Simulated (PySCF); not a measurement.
Choosing a molecule for a target property.

Each SMILES stands for a single optimised conformer of the isolated species, non-relativistic unless stated. Electronic properties by PySCF.

The conformers computed, where there is a choice (atom-mapped SMILES and torsion angles):
- `[CH2:1]=[CH:2][C:3](=[CH2:4])/[CH:5]=[CH:6]\[CH3:7]`: C1–C2–C3–C4 168°, C2–C3–C5–C6 -63°

The conformers of `C1=C[C@H]2CC[C@@H]1C2` aren't listed.

Question: Wanted: lowest singlet excitation above 6.5 eV (TDDFT wB97X-D/def2-SVPD) and lowest triplet excitation (Tamm–Dancoff) above 3.2 eV (TDA wB97X-D/def2-SVPD), at GFN2-xTB geometries. Which candidate meets both?
A. `C=CC(=C)/C=C\C`
B. `C1CC=CCC=1C`
C. `C1=C[C@@H]2C[C@H]1CC2`
D. `C=C1CC/C1=C/C`

Answer: C. Computed values:
```
              species  lowest singlet excitation  lowest triplet excitation (Tamm–Dancoff)
        C=C1CC/C1=C/C                    5.25 eV                                   3.07 eV
       C=CC(=C)/C=C\C                    5.47 eV                                   3.25 eV
          C1CC=CCC=1C                    6.24 eV                                   4.49 eV
C1=C[C@@H]2C[C@H]1CC2                    6.71 eV                                   4.30 eV
```

Time and hardware: 4 timed runs behind this (TDDFT wB97X-D/def2-SVPD; inputs of 17 atoms) took 37 to 47 s of wall time each, on one thread (processor not recorded).
